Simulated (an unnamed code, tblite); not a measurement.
Species of one formula, C4H10Zn (singlet), each relaxed with PBE-D4/def2-SVP in the unnamed code.

The xTB rows come from tblite. LC-ωPBE has ω = 0.4 bohr⁻¹. Correlated methods freeze 13 core orbitals.

Other spin states weren't relaxed.

A: ZnMe(nPr) (C₄H₁₀Zn)

B: ZnEt2 (C₄H₁₀Zn)

C: ZnMe(iPr) (C4H10Zn)

Q: Estimate which lies lowest at each level, and how far above it the others are (kcal/mol).

A: 
```tsv
level	A	B	C
GFN1-xTB	0.0	4.4	2.0
GFN2-xTB	0.0	4.7	1.3
HF/def2-SVP	0.0	4.8	3.3
HF/def2-TZVP	0.0	5.4	3.8
PBE-D4/def2-SVP	0.0	4.3	1.8
PBE-D4/def2-TZVP	0.0	4.9	2.3
revPBE-D4/def2-TZVP	0.0	4.9	2.1
r2SCAN-D4/def2-TZVP	0.0	5.4	2.5
PBE0-D4/def2-SVP	0.0	4.6	2.1
PBE0-D4/def2-TZVP	0.0	5.2	2.6
LC-ωPBE/def2-TZVP	0.0	5.4	3.2
ωB97X-V/def2-TZVP	0.0	5.5	2.9
MP2/def2-SVP	0.0	5.1	2.3
MP2/def2-TZVP	0.0	5.9	2.5
CCSD/def2-SVP	0.0	4.8	2.5
CCSD(T)/def2-SVP	0.0	4.8	2.3
```
Point groups (tolerance 0.1 Å): A not assigned, B C2h, C not assigned.

The unnamed code was a development build.
